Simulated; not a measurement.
Ge(H)2(vinyl)(OH) (C2H6GeO), SMILES [CH](=C)[GeH2][OH].

Geometry: PBE0-D3(BJ)/def2-SVP. One conformer was computed; it need not be the lowest.

Two levels are set side by side: PBE/def2-SVPD and PBE0/def2-SVPD. Energy differences of separate SCF runs at the same geometry; the states with an electron removed or added have multiplicity 2 and 2. Differences are taken from unrounded values.

```tsv
quantity	PBE0	PBE	PBE minus PBE0
vertical ionisation energy (eV)	10.19	9.81	-0.38
vertical singlet–triplet gap (eV)	4.15	4.31	0.16
```
